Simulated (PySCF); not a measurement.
PySCF input:

```python
from pyscf import gto, scf, dft

mol = gto.M(
    atom='''
    Ga   -0.00000000   -0.00000000   -0.05281953
    H     0.00000000    0.00000000    1.63740538
    ''',
    basis='def2-tzvpd',
    charge=1,
    spin=1,
    symmetry='C2v',
    verbose=4,
)

mf = dft.UKS(mol, xc='tpss').density_fit(auxbasis='def2-universal-jkfit')
mf.grids.level = 3
mf.conv_tol = 1e-9
mf.max_cycle = 100
mf.max_memory = 1500
mf.kernel()
if not mf.converged:
    mf = mf.newton()
    mf.kernel(mf.make_rdm1())
mf.analyze()
```

**Question.** What final total energy does it print?

**Answer.** -1925.10095 Eh (TPSS/def2-TZVPD).
